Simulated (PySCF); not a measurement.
# Vertical ionisation of several complexes

Computed with PySCF 2.14.0, r2SCAN, def2-SVP on the ligands and scalar-relativistic core potentials on the metal (def2; Stuttgart 1997 for actinides; CRENBL for Ra), no spin-orbit coupling, vacuum. One electron is taken off at the relaxed geometry; the lower of the one or two spin states computed is given. Charges are Mulliken's.

```
       compound    state  point group  M–first ligand (Å)  ionisation energy (eV)  −ε(HOMO) (eV)  state after  change of charge on M (e)  spin on M after (e)
   [Bi(CH3)3]2+  singlet          C3v               2.247                   21.20          18.51      doublet                       0.24                 0.29
[Re(Cp)(CO)2]2+  triplet           Cs               2.188                   18.89          16.41      quartet                       0.26                 3.00
       [BiH3]2+  singlet          D3h               1.776                   26.47          23.00      doublet                       0.48                 0.40
  [HfO(H2O)3]2+  singlet          C2v               1.724                   20.19          16.75      doublet                       0.32                -0.09
  [WO2(H2O)2]2+  singlet          C2v               1.673                   22.40          18.92      doublet                       0.25                -0.32
```

(1) What follows for compound [Bi(SiH3)3]2+, state singlet, point group C3v, M–first ligand (Å) 2.770?

One start shape was tried for each compound. Distances are means of the shortest metal–ligand contacts. Open shells may have lower solutions than those found. Not shown here to be minima: [Bi(CH3)3]2+, [Re(Cp)(CO)2]2+, [BiH3]2+, [HfO(H2O)3]2+, [WO2(H2O)2]2+, [Bi(SiH3)3]2+. Ligands: Cp cyclopentadienyl. Where the spin on M lies well between 0 and 1 the hole is shared, which such functionals overdo.

## Answers

(1) ionisation energy (eV): 18.55, −ε(HOMO) (eV): 16.25, state after: doublet, change of charge on M (e): 0.24, spin on M after (e): 0.52.

Time and hardware: 18 timed runs behind this (inputs of 4 to 15 atoms) took 1.1 s to 7.9 min of wall time each (median 51 s), on 2 to 4 threads of various AMD EPYC and Arm Neoverse processors. The hosts were shared with other jobs, which can slow a run.
